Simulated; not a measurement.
Reaction (redistribution): `C[SiH2]F` + `[SiH3][SiH2]CC=S` → `C[SiH2]CC=S` + `F[SiH2][SiH3]`

Isolated molecules relaxed with PBE0-D4/def2-TZVP; ΔE leaves out vibrations. CCSD(T)/CBS is the MP2 limit (def2-TZVPP, def2-QZVPP) plus CCSD(T) − MP2 in def2-TZVPP, frozen cores. Functionals use def2-TZVPP. B3LYP here is the variant with VWN-RPA as its local correlation; programs differ in this. One conformer a species, not always the lowest.

```
             level  ΔE (kJ/mol)  difference from CCSD(T)/CBS
            PBE-D4         17.6                         -0.8
           PBE0-D4         18.2                         -0.2
           ωB97X-V         16.7                         -1.7
           ωB97M-V         18.1                         -0.3
              PBE0         15.9                         -2.5
             B3LYP         12.9                         -5.5
     HF/def2-TZVPP         12.1                         -6.3
    MP2/def2-TZVPP         19.7                          1.3
    MP2/def2-QZVPP         19.6                          1.2
SCS-MP2/def2-QZVPP         17.4                         -1.0
       CCSD(T)/CBS         18.4                            0
```

Largest T1 diagnostic among the species: 0.016.

In def2-TZVPP, CCSD(T) changes the Hartree–Fock value by +6.1 kJ/mol (the triples alone add +1.3 kJ/mol) and MP2 changes it by +7.5 kJ/mol. The D4 term adds +4.4 kJ/mol with B3LYP and +2.4 kJ/mol with PBE0; it sums over pairs of atoms, weighted by their polarisabilities, and B3LYP, whose exchange is more repulsive, gets the larger term.

CCSD(T)/CBS has its own doubt, a few kJ/mol and more with outer-core shells, so smaller differences from it don't rank the levels.

Wall times of runs on species here (8 to 13 atoms): PBE-D4/def2-TZVPP single point (4 runs), 1.4 to 4.4 s each on 2 to 4 threads; CCSD(T)/def2-TZVPP single point (4 runs), 1.9 s to 6 min each on 2 to 4 threads, plus one NVIDIA H100 GPU for one of the runs. They ran on various AMD EPYC and Arm Neoverse processors (where recorded). Some hosts and some GPUs were shared, so the times are rough. The program was a development build.
